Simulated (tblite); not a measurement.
A geometry optimisation, step by step.

Species: C5H9BGeS.
SMILES with atom numbers: `[BH2:1][CH2:2][c:3]1[cH:4][c:5]([GeH3:6])[cH:7][s:8]1` (hydrogens: H9, H10 on B1; H11, H12 on C2; H13 on C4; H14, H15, H16 on Ge6; H17 on C7)

Computed with GFN2-xTB (tblite), gas phase: L-BFGS steps from a force-field or distance-geometry start until the largest atomic force falls under 0.01 eV/Å. 8 of its 121 geometries are shown.

Step 0: E = -588.9504 eV, largest atomic force 2.723 eV/Å
```
atom  x, y, z in Å  |  force x, y, z in eV/Å
B1     -3.101    0.230    0.515   -0.214   0.013   0.298
C2     -2.238   -0.322   -0.697   -0.061  -0.332   0.124
C3     -0.821   -0.576   -0.230    0.108   2.117  -0.644
C4      0.194    0.374   -0.221   -0.645  -1.053   0.255
C5      1.386   -0.143    0.324    0.353  -0.156   0.124
Ge6     2.965    0.921    0.529    0.759   0.539   0.188
C7      1.303   -1.460    0.734    0.720   1.439  -0.195
S8     -0.254   -2.003    0.439   -1.085  -2.460   0.432
H9     -3.610    1.295    0.437    0.150  -0.288   0.044
H10    -3.260   -0.414    1.498    0.149   0.188  -0.372
H11    -2.241    0.407   -1.520    0.215  -0.428   0.106
H12    -2.685   -1.278   -1.050    0.321   0.508   0.099
H13     0.075    1.386   -0.549    0.024   0.096  -0.128
H14     3.032    1.990   -0.591    0.025  -0.417   0.559
H15     4.216    0.017    0.445   -0.449   0.441   0.085
H16     2.931    1.621    1.927    0.145  -0.267  -0.740
H17     2.099   -2.034    1.195   -0.516   0.060  -0.235
```

Step 17: E = -589.2440 eV, largest atomic force 0.057 eV/Å
```
atom  x, y, z in Å  |  force x, y, z in eV/Å
B1     -3.106    0.228    0.515    0.014   0.002   0.010
C2     -2.243   -0.321   -0.692   -0.014   0.008   0.004
C3     -0.841   -0.532   -0.214   -0.002  -0.021  -0.008
C4      0.172    0.372   -0.197   -0.019   0.017  -0.007
C5      1.389   -0.130    0.334   -0.022  -0.003   0.003
Ge6     2.996    0.935    0.540    0.000  -0.001   0.004
C7      1.262   -1.429    0.717   -0.006  -0.011   0.018
S8     -0.320   -2.050    0.446    0.008   0.012  -0.007
H9     -3.610    1.281    0.463    0.006  -0.010  -0.004
H10    -3.212   -0.424    1.478    0.013  -0.010   0.000
H11    -2.215    0.354   -1.548   -0.017  -0.010  -0.017
H12    -2.641   -1.280   -1.032    0.008   0.002  -0.003
H13     0.064    1.376   -0.572    0.023   0.052   0.005
H14     3.066    1.978   -0.529    0.000  -0.024   0.005
H15     4.219    0.081    0.470   -0.014   0.006   0.002
H16     3.006    1.644    1.858    0.004  -0.006  -0.016
H17     2.007   -2.070    1.145    0.018  -0.005   0.010
```

Step 34: E = -589.2461 eV, largest atomic force 0.016 eV/Å
```
atom  x, y, z in Å  |  force x, y, z in eV/Å
B1     -3.091    0.221    0.516    0.002  -0.004  -0.004
C2     -2.248   -0.325   -0.705    0.002   0.001  -0.001
C3     -0.843   -0.520   -0.228    0.001  -0.011  -0.001
C4      0.167    0.389   -0.191   -0.004  -0.003   0.000
C5      1.379   -0.120    0.348   -0.006  -0.004   0.001
Ge6     2.994    0.931    0.544   -0.004   0.001   0.001
C7      1.252   -1.421    0.723   -0.009  -0.003   0.001
S8     -0.325   -2.041    0.426   -0.003  -0.011   0.008
H9     -3.598    1.272    0.476    0.009  -0.005   0.004
H10    -3.174   -0.436    1.480    0.002   0.004  -0.003
H11    -2.238    0.343   -1.567    0.000   0.005   0.001
H12    -2.634   -1.292   -1.034   -0.006   0.006  -0.003
H13     0.067    1.399   -0.551   -0.002   0.002   0.001
H14     3.066    1.954   -0.541    0.010   0.005  -0.003
H15     4.207    0.064    0.478   -0.003  -0.003   0.005
H16     3.018    1.655    1.852    0.005   0.008   0.000
H17     1.993   -2.063    1.157    0.006   0.012  -0.008
```

Step 51: E = -589.2470 eV, largest atomic force 0.046 eV/Å
```
atom  x, y, z in Å  |  force x, y, z in eV/Å
B1     -3.076    0.213    0.520   -0.009   0.008   0.017
C2     -2.252   -0.331   -0.714   -0.030   0.015  -0.007
C3     -0.849   -0.522   -0.232    0.001   0.009  -0.019
C4      0.153    0.394   -0.186    0.017  -0.006  -0.008
C5      1.367   -0.109    0.355    0.016  -0.003  -0.003
Ge6     2.990    0.933    0.547   -0.020  -0.013   0.004
C7      1.247   -1.413    0.723    0.000   0.008  -0.005
S8     -0.325   -2.042    0.419    0.019  -0.036   0.022
H9     -3.559    1.276    0.499    0.009   0.000   0.007
H10    -3.158   -0.452    1.477   -0.010  -0.004  -0.002
H11    -2.242    0.345   -1.569    0.007   0.017  -0.019
H12    -2.641   -1.293   -1.053    0.016  -0.019   0.011
H13     0.047    1.404   -0.547    0.002   0.002   0.011
H14     3.090    1.935   -0.555    0.003   0.006  -0.006
H15     4.188    0.044    0.506    0.002   0.001   0.006
H16     3.016    1.680    1.842   -0.001   0.005  -0.003
H17     1.996   -2.050    1.153   -0.019   0.012  -0.007
```

Step 69: E = -589.2746 eV, largest atomic force 0.085 eV/Å
```
atom  x, y, z in Å  |  force x, y, z in eV/Å
B1     -2.902    0.130    0.595   -0.005  -0.001  -0.041
C2     -2.309   -0.355   -0.780   -0.024  -0.002   0.014
C3     -0.909   -0.495   -0.266   -0.009   0.044  -0.047
C4      0.077    0.445   -0.200    0.006  -0.012   0.002
C5      1.301   -0.045    0.323    0.001   0.004  -0.007
Ge6     2.950    0.954    0.553   -0.078  -0.011   0.033
C7      1.205   -1.362    0.662    0.001   0.032   0.045
S8     -0.353   -2.015    0.364   -0.002  -0.039  -0.014
H9     -2.903    1.267    0.859    0.024   0.030   0.016
H10    -3.275   -0.660    1.371    0.031   0.002   0.009
H11    -2.329    0.356   -1.605    0.002   0.003   0.055
H12    -2.675   -1.318   -1.131    0.032   0.010  -0.025
H13    -0.054    1.464   -0.530    0.003  -0.049  -0.008
H14     3.360    1.672   -0.690   -0.022  -0.017  -0.023
H15     4.015   -0.015    0.937    0.049   0.020  -0.001
H16     2.824    1.976    1.636   -0.008   0.008   0.001
H17     1.970   -1.984    1.086   -0.001  -0.024  -0.009
```

Step 86: E = -589.2855 eV, largest atomic force 0.068 eV/Å
```
atom  x, y, z in Å  |  force x, y, z in eV/Å
B1     -2.826    0.123    0.610   -0.023   0.018   0.007
C2     -2.312   -0.336   -0.805    0.003   0.010   0.016
C3     -0.913   -0.510   -0.298    0.000   0.020  -0.011
C4      0.080    0.422   -0.203    0.016  -0.005  -0.018
C5      1.287   -0.077    0.347   -0.011   0.017   0.042
Ge6     2.913    0.962    0.569   -0.045  -0.013   0.024
C7      1.174   -1.391    0.686    0.028   0.001  -0.041
S8     -0.374   -2.041    0.325   -0.022   0.001   0.044
H9     -2.779    1.254    0.906    0.020  -0.040  -0.021
H10    -3.192   -0.671    1.389    0.048   0.010  -0.047
H11    -2.329    0.410   -1.598    0.008  -0.003   0.020
H12    -2.698   -1.277   -1.189    0.013   0.014   0.024
H13    -0.033    1.439   -0.540   -0.013  -0.012   0.012
H14     3.273    1.618   -0.723    0.027   0.011  -0.014
H15     4.029    0.068    0.997   -0.005  -0.003  -0.021
H16     2.766    2.042    1.593   -0.039  -0.015  -0.016
H17     1.926   -2.023    1.118   -0.006  -0.011   0.000
```

Step 103: E = -589.2893 eV, largest atomic force 0.018 eV/Å
```
atom  x, y, z in Å  |  force x, y, z in eV/Å
B1     -2.774    0.119    0.617   -0.002  -0.014  -0.004
C2     -2.314   -0.322   -0.817    0.000  -0.003  -0.009
C3     -0.924   -0.510   -0.299    0.005   0.003  -0.011
C4      0.076    0.415   -0.204   -0.001   0.005   0.009
C5      1.277   -0.088    0.351    0.006  -0.002  -0.006
Ge6     2.891    0.965    0.567   -0.015  -0.006   0.007
C7      1.159   -1.403    0.686    0.009   0.000  -0.006
S8     -0.396   -2.042    0.334    0.003  -0.002   0.003
H9     -2.699    1.242    0.930    0.000   0.011  -0.001
H10    -3.119   -0.690    1.388    0.006   0.004   0.004
H11    -2.320    0.432   -1.600   -0.006   0.011   0.002
H12    -2.710   -1.255   -1.209   -0.006  -0.004   0.016
H13    -0.034    1.434   -0.536   -0.004   0.000  -0.010
H14     3.276    1.591   -0.733    0.004   0.006  -0.004
H15     4.010    0.097    1.034    0.000  -0.001   0.009
H16     2.688    2.068    1.554    0.001  -0.004   0.000
H17     1.905   -2.040    1.121   -0.001  -0.004   0.003
```

Step 120: E = -589.2904 eV, largest atomic force 0.009 eV/Å
```
atom  x, y, z in Å  |  force x, y, z in eV/Å
B1     -2.743    0.124    0.631    0.001   0.004   0.000
C2     -2.325   -0.325   -0.814    0.002  -0.004  -0.003
C3     -0.927   -0.515   -0.320   -0.001   0.001   0.002
C4      0.073    0.412   -0.231   -0.001  -0.001   0.006
C5      1.275   -0.090    0.326    0.002   0.004   0.002
Ge6     2.881    0.966    0.580    0.000   0.003   0.000
C7      1.157   -1.404    0.664    0.003   0.003  -0.004
S8     -0.396   -2.045    0.313   -0.003  -0.006   0.000
H9     -2.664    1.250    0.934    0.000   0.001   0.000
H10    -3.062   -0.681    1.417    0.000   0.009  -0.003
H11    -2.348    0.426   -1.600   -0.003  -0.001   0.002
H12    -2.735   -1.259   -1.188    0.002  -0.004  -0.002
H13    -0.037    1.429   -0.569    0.001  -0.003   0.005
H14     3.317    1.584   -0.709   -0.002   0.000  -0.002
H15     3.981    0.102    1.097   -0.001   0.001   0.003
H16     2.643    2.077    1.550   -0.001  -0.003  -0.002
H17     1.903   -2.038    1.104    0.002  -0.002  -0.004
```

Problem. Summarise the path.

Solution. The energy falls by 32.81 kJ/mol from step 0 to step 120; nine tenths of that is first reached at step 59. It falls at every step. The largest force goes from 2.723 to 0.009 eV/Å. Among the bonds Ge6–H16 changes most, from 1.564 to 1.494 Å; the atoms move by 0.409 Å rms after alignment.

Problem. Follow the three bonds and two angles with the largest change from start to end.

Solution. 
```csv
step,E above end (kJ/mol),largest force (eV/Å),Ge6–H16 (Å),C3–S8 (Å),Ge6–H14 (Å),B1–C2–C3 (°),B1–C2–H12 (°)
0,32.81,2.723,1.564,1.675,1.550,109.4,108.9
5,6.78,0.276,1.489,1.739,1.488,110.1,109.9
10,4.94,0.166,1.495,1.739,1.493,109.2,110.1
16,4.50,0.054,1.496,1.734,1.494,108.5,110.1
21,4.41,0.032,1.496,1.736,1.493,108.3,110.2
26,4.34,0.031,1.495,1.736,1.493,107.8,110.2
31,4.29,0.025,1.496,1.735,1.494,107.6,110.3
37,4.25,0.033,1.495,1.736,1.494,107.3,110.6
42,4.22,0.018,1.495,1.735,1.493,107.0,110.7
47,4.21,0.015,1.495,1.736,1.494,106.8,110.8
52,4.16,0.075,1.495,1.733,1.493,105.8,111.5
57,3.70,0.111,1.495,1.740,1.494,101.5,114.6
63,2.31,0.100,1.494,1.737,1.493,97.0,115.7
68,1.62,0.057,1.495,1.737,1.494,94.9,115.6
73,1.27,0.062,1.493,1.739,1.495,94.6,115.8
78,0.97,0.082,1.495,1.737,1.493,94.4,116.2
83,0.67,0.059,1.495,1.739,1.494,93.4,117.0
89,0.29,0.056,1.494,1.739,1.497,91.2,116.8
94,0.17,0.034,1.494,1.739,1.493,90.2,117.2
99,0.12,0.017,1.494,1.740,1.495,89.6,117.4
104,0.10,0.021,1.494,1.739,1.494,89.5,117.7
110,0.07,0.030,1.494,1.740,1.495,89.3,117.6
115,0.02,0.020,1.494,1.740,1.494,88.9,117.7
120,0.00,0.009,1.494,1.740,1.494,88.9,117.5
```

What follows is the cost of the whole relaxation. Hardware: one thread of an Intel Xeon 6975P-C (shared host). Cost: 0.68 s wall.
